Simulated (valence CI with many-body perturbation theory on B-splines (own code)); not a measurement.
# Level structure of Bh LVII

Method: relativistic CI+MBPT: five valence electrons over a frozen Dirac-Fock core [Kr] 4d10, radial functions for each j: 7 s, 7 p, 7 d, 7 f, 4 g, 2 h, with the one-electron correlation potential Σ1 (screened to all orders), the two-electron term Σ2, the three-electron term Σ3, Breit, model QED; selected single and double excitations, second order for the rest, scaled by the run's own slope (own B-spline code, finite nucleus).

No measured spectrum was set against this ion. As an estimate, large intervals hold to a few tenths of a per cent, small ones and those within an open d or f shell to about a per cent. Among the levels kept, up to 940 cm⁻¹ of a level comes from second order outside the variational space, and about a tenth of that is noise between levels of different J, which matters for small intervals. Only levels of the ground parity were solved; by the run's estimate the other parity begins above the list, which can be wrong where configurations are misplaced. The start configuration was taken from a lighter ion of the sequence.

Levels 1 to 45 of 193, with energies above the lowest level, (4f5/2^5) J=5/2. "Leading %" is the weight of the configuration and term that name the level; weights of strongly mixed levels are sums over their largest components and can fall short. In the jj column 3d3/2^4 stands for four electrons in 3d with j = 3/2. Lifetimes count E1, E2, E3, M1 and M2 decay at the calculated energies, and are blank where another channel may lead or the interval is too uncertain; long ones can be off by a factor of two.

| No. | Configuration | Term | J | E (cm⁻¹) | Leading % | Lifetime | Leading jj | g |
| --- | --- | --- | --- | --- | --- | --- | --- | --- |
| 1 | 4f5 | 4G° | 5/2 | 0 | 34 |  | 4f5/2^5 (98 %) | 0.773 |
| 2 | 4f5 | 4G° | 7/2 | 229850 | 39 | 2.23 μs | 4f5/2^4 4f7/2 (98 %) | 0.983 |
| 3 | 4f5 | 6H° | 5/2 | 243160 | 30 | 2.60 μs | 4f5/2^4 4f7/2 (96 %) | 0.908 |
| 4 | 4f5 | 4F° | 3/2 | 251450 | 38 | 4.27 μs | 4f5/2^4 4f7/2 (98 %) | 0.830 |
| 5 | 4f5 | 4D° | 1/2 | 270920 | 36 | 2.79 ms | 4f5/2^4 4f7/2 (96 %) | -0.010 |
| 6 | 4f5 | 2L° | 15/2 | 276310 | 30 |  | 4f5/2^4 4f7/2 (99 %) | 0.986 |
| 7 | 4f5 | 2H° | 9/2 | 287090 | 24 | 273 μs | 4f5/2^4 4f7/2 (94 %) | 0.999 |
| 8 | 4f5 | 2I° | 11/2 | 300010 | 21 | 32.3 ms | 4f5/2^4 4f7/2 (96 %) | 0.992 |
| 9 | 4f5 | 2K° | 13/2 | 306250 | 24 | 4.45 ms | 4f5/2^4 4f7/2 (95 %) | 0.984 |
| 10 | 4f5 | 2G° | 7/2 | 324760 | 21 | 44.5 μs | 4f5/2^4 4f7/2 (90 %) | 1.044 |
| 11 | 4f5 | 2H° | 9/2 | 349720 | 18 | 213 μs | 4f5/2^4 4f7/2 (91 %) | 1.049 |
| 12 | 4f5 | 2D° | 5/2 | 367520 | 19 | 20.9 μs | 4f5/2^4 4f7/2 (93 %) | 1.209 |
| 13 | 4f5 | 2H° | 11/2 | 380680 | 24 | 355 μs | 4f5/2^4 4f7/2 (91 %) | 1.074 |
| 14 | 4f5 | 4P° | 3/2 | 389180 | 26 | 114 μs | 4f5/2^4 4f7/2 (96 %) | 1.455 |
| 15 | 4f5 | 4D° | 7/2 | 491170 | 27 | 34.4 μs | 4f5/2^4 4f7/2 (89 %) | 1.223 |
| 16 | 4f5 | 6H° | 9/2 | 491770 | 40 | 1.22 μs | 4f5/2^3 4f7/2^2 (94 %) | 1.044 |
| 17 | 4f5 | 6F° | 5/2 | 503540 | 34 | 1.13 μs | 4f5/2^3 4f7/2^2 (97 %) | 0.918 |
| 18 | 4f5 | 4M° | 15/2 | 511970 | 36 | 2.53 μs | 4f5/2^3 4f7/2^2 (98 %) | 1.048 |
| 19 | 4f5 | 6F° | 7/2 | 514600 | 23 | 1.48 μs | 4f5/2^3 4f7/2^2 (91 %) | 1.069 |
| 20 | 4f5 | 4F° | 3/2 | 516740 | 45 | 1.72 μs | 4f5/2^3 4f7/2^2 (98 %) | 0.774 |
| 21 | 4f5 | 6H° | 11/2 | 517980 | 40 | 2.39 μs | 4f5/2^3 4f7/2^2 (92 %) | 1.045 |
| 22 | 4f5 | 2P° | 1/2 | 520120 | 48 | 1.66 μs | 4f5/2^3 4f7/2^2 (96 %) | 0.174 |
| 23 | 4f5 | 4L° | 13/2 | 525410 | 30 | 2.77 μs | 4f5/2^3 4f7/2^2 (94 %) | 1.044 |
| 24 | 4f5 | 4M° | 17/2 | 528980 | 51 | 3.54 μs | 4f5/2^3 4f7/2^2 (99 %) | 1.016 |
| 25 | 4f5 | 4F° | 5/2 | 541910 | 19 | 1.83 μs | 4f5/2^3 4f7/2^2 (92 %) | 1.166 |
| 26 | 4f5 | 4G° | 7/2 | 549870 | 37 | 3.25 μs | 4f5/2^3 4f7/2^2 (95 %) | 0.975 |
| 27 | 4f5 | 6F° | 9/2 | 553510 | 26 | 3.02 μs | 4f5/2^3 4f7/2^2 (91 %) | 1.078 |
| 28 | 4f5 | 4L° | 15/2 | 560320 | 47 | 5.33 μs | 4f5/2^3 4f7/2^2 (98 %) | 1.002 |
| 29 | 4f5 | 2N° | 21/2 | 562310 | 46 |  | 4f5/2^3 4f7/2^2 (99 %) | 1.024 |
| 30 | 4f5 | 2N° | 19/2 | 562460 | 38 | 2.06 ms | 4f5/2^3 4f7/2^2 (97 %) | 1.022 |
| 31 | 4f5 | 4P° | 3/2 | 563700 | 38 | 3.68 μs | 4f5/2^3 4f7/2^2 (96 %) | 1.594 |
| 32 | 4f5 | 4H° | 9/2 | 565370 | 34 | 4.45 μs | 4f5/2^3 4f7/2^2 (95 %) | 1.034 |
| 33 | 4f5 | 2M° | 17/2 | 569500 | 52 | 2.82 ms | 4f5/2^3 4f7/2^2 (99 %) | 0.994 |
| 34 | 4f5 | 2H° | 11/2 | 570770 | 25 |  | 4f5/2^3 4f7/2^2 (96 %) | 1.001 |
| 35 | 4f5 | 4K° | 13/2 | 571500 | 30 | 4.82 μs | 4f5/2^3 4f7/2^2 (98 %) | 0.999 |
| 36 | 4f5 | 2K° | 13/2 | 578300 | 32 | 7.53 μs | 4f5/2^3 4f7/2^2 (98 %) | 1.009 |
| 37 | 4f5 | 4I° | 9/2 | 587910 | 24 | 2.86 μs | 4f5/2^3 4f7/2^2 (96 %) | 1.040 |
| 38 | 4f5 | 6F° | 11/2 | 588190 | 25 |  | 4f5/2^3 4f7/2^2 (87 %) | 1.126 |
| 39 | 4f5 | 4G° | 5/2 | 593840 | 37 | 5.83 μs | 4f5/2^3 4f7/2^2 (95 %) | 0.848 |
| 40 | 4f5 | 2K° | 15/2 | 604240 | 41 | 12.5 μs | 4f5/2^3 4f7/2^2 (97 %) | 1.060 |
| 41 | 4f5 | 2F° | 7/2 | 607200 | 25 | 4.14 μs | 4f5/2^3 4f7/2^2 (93 %) | 1.130 |
| 42 | 4f5 | 4G° | 5/2 | 614050 | 42 | 2.01 μs | 4f5/2^3 4f7/2^2 (96 %) | 1.061 |
| 43 | 4f5 | 2H° | 11/2 | 617320 | 34 |  | 4f5/2^3 4f7/2^2 (96 %) | 0.979 |
| 44 | 4f5 | 4H° | 7/2 | 625070 | 34 | 7.63 μs | 4f5/2^3 4f7/2^2 (96 %) | 0.875 |
| 45 | 4f5 | 2D° | 3/2 | 625140 | 30 | 3.96 μs | 4f5/2^3 4f7/2^2 (97 %) | 1.230 |

Where two levels of one J and parity lie close, their mixing, g and order are uncertain.

The ionisation energy to 4f4 3H_4 of the next ion comes out as 3372.2 eV. All 193 levels together are meant to be complete up to 1416800 cm⁻¹.

Timing: the calculation behind this took 6.1 min (wall time) on one thread of Intel Xeon at 2.3 GHz. The host was shared, so the time is rough.
